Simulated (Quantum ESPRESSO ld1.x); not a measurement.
Values are calculated unless marked as measured or tabulated.
Ac1.5+, configuration [Xe] 4f14 5d10 6s1.5 6p6 7s2 (fractional occupations, a model configuration). Level of theory: non-relativistic Kohn-Sham, PBE, spin-unpolarised, spherical densities, point nucleus; relativity is left out, which matters for an element this heavy (ld1.x of Quantum ESPRESSO 7.5).

Normalised radial functions P(r) = r R(r), r in bohr:

| r | 6s | 6p |
|---|---|---|
| 0.0005639 | 0.0161 | 0.0002 |
| 0.0006617 | 0.0187 | 0.0003 |
| 0.0007766 | 0.0217 | 0.0004 |
| 0.0009113 | 0.0252 | 0.0006 |
| 0.001061 | 0.0289 | 0.0008 |
| 0.001245 | 0.0333 | 0.0010 |
| 0.001461 | 0.0384 | 0.0014 |
| 0.001714 | 0.0440 | 0.0019 |
| 0.002012 | 0.0502 | 0.0026 |
| 0.002361 | 0.0570 | 0.0036 |
| 0.002771 | 0.0643 | 0.0048 |
| 0.003252 | 0.0720 | 0.0065 |
| 0.003785 | 0.0795 | 0.0086 |
| 0.004442 | 0.0874 | 0.0115 |
| 0.005213 | 0.0947 | 0.0153 |
| 0.006117 | 0.1010 | 0.0202 |
| 0.007179 | 0.1053 | 0.0265 |
| 0.008424 | 0.1069 | 0.0345 |
| 0.009886 | 0.1046 | 0.0444 |
| 0.0116 | 0.0971 | 0.0565 |
| 0.01351 | 0.0840 | 0.0699 |
| 0.01585 | 0.0629 | 0.0861 |
| 0.0186 | 0.0337 | 0.1036 |
| 0.02183 | -0.0032 | 0.1215 |
| 0.02561 | -0.0461 | 0.1377 |
| 0.03006 | -0.0913 | 0.1493 |
| 0.03527 | -0.1331 | 0.1527 |
| 0.04139 | -0.1632 | 0.1435 |
| 0.04819 | -0.1726 | 0.1194 |
| 0.05655 | -0.1538 | 0.0752 |
| 0.06636 | -0.1007 | 0.0123 |
| 0.07788 | -0.0159 | -0.0632 |
| 0.09139 | 0.0872 | -0.1389 |
| 0.1072 | 0.1834 | -0.1961 |
| 0.1259 | 0.2397 | -0.2133 |
| 0.1477 | 0.2255 | -0.1734 |
| 0.1719 | 0.1346 | -0.0796 |
| 0.2018 | -0.0265 | 0.0605 |
| 0.2368 | -0.2042 | 0.2028 |
| 0.2779 | -0.3252 | 0.2934 |
| 0.3261 | -0.3235 | 0.2848 |
| 0.3826 | -0.1757 | 0.1603 |
| 0.449 | 0.0778 | -0.0511 |
| 0.527 | 0.3399 | -0.2783 |
| 0.6135 | 0.4906 | -0.4272 |
| 0.7199 | 0.4636 | -0.4431 |
| 0.8448 | 0.2321 | -0.2886 |
| 0.9914 | -0.1356 | 0.0012 |
| 1.163 | -0.5192 | 0.3426 |
| 1.365 | -0.8015 | 0.6395 |
| 1.602 | -0.9148 | 0.8186 |
| 1.88 | -0.8550 | 0.8482 |
| 2.189 | -0.6851 | 0.7525 |
| 2.569 | -0.4636 | 0.5736 |
| 3.014 | -0.2673 | 0.3790 |
| 3.537 | -0.1307 | 0.2173 |
| 4.151 | -0.0534 | 0.1069 |
| 4.871 | -0.0177 | 0.0439 |
| 5.717 | -0.0046 | 0.0146 |
| 6.708 | -0.0009 | 0.0038 |
| 7.81 | -0.0001 | 0.0008 |
| 9.165 | 0.0000 | 0.0001 |
| 10.75 | 0.0000 | 0.0000 |
| 12.62 | 0.0000 | 0.0000 |

6s: eigenvalue -44.958 eV, 5 radial nodes at r = 0.0216, 0.0799, 0.197, 0.429, 0.938 bohr, <r> = 1.77 bohr, 90 % of the charge inside 2.50 bohr. 6p: eigenvalue -32.301 eV, 4 radial nodes at r = 0.0682, 0.189, 0.433, 0.991 bohr, <r> = 1.98 bohr, 90 % of the charge inside 2.82 bohr.

Time and hardware: the calculation behind this needed 0.69 s (wall time) on one thread (processor not recorded).
